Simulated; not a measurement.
Born–Oppenheimer molecular dynamics of CH4Cl2OSi (9 atoms, charge 0, multiplicity 1). It starts from a rough guess of a transition structure, not a stationary point.

Computed with an electronic-structure code, UKS BHLYP/6-31G.

```json
{
 "ensemble": "NVE (velocity Verlet)",
 "time step": "0.5 fs",
 "steps asked": "150",
 "starting velocities drawn for": "100 K",
 "seed": "849081"
}
```

First frame:

```xyz
9
Properties=species:S:1:pos:R:3
Si -0.500 -0.862 -0.502
C 0.360 0.846 0.528
O 0.956 -1.041 -1.074
H 1.073 -0.007 -0.329
Cl -1.967 -0.246 -1.721
Cl -1.215 -2.207 0.800
H -0.380 1.032 1.303
H 0.380 1.738 -0.092
H 1.293 0.747 1.087
```

Problem. How far do the bonds stretch over the last three quarters of this one trajectory? (Pairs bonded in most of those frames.)

Solution. 
```csv
bond,mean (Å),spread (Å),shortest,longest
Si1–C2,1.955,0.169,1.66,2.17
Si1–O3,1.785,0.094,1.62,1.90
Si1–Cl5,2.253,0.123,1.98,2.39
Si1–Cl6,2.273,0.130,1.97,2.41
C2–H7,1.091,0.017,1.06,1.13
C2–H8,1.086,0.008,1.07,1.10
C2–H9,1.090,0.013,1.06,1.11
O3–H4,1.082,0.141,0.83,1.28
```

Mean temperature of the second half: 2498 K. The conserved energy stayed within 2.7 meV per atom of its start (net change -1 meV per atom), so there is no drift, though single steps change it by up to 25 meV in the whole system, a sign of fast motions only just resolved. The kinetic energy rose, since the run started high on the potential surface and went downhill. A run of 0.075 ps of so small a system gives no equilibrium averages. The orbitals stay closed-shell, which can raise the energy where a bond breaks towards radicals; this wasn't checked here. Limits of this set-up: no polarisation functions.

Run time: 27 min on 1 thread of Arm Neoverse N1 (shared host), peak memory 0.21 GiB.
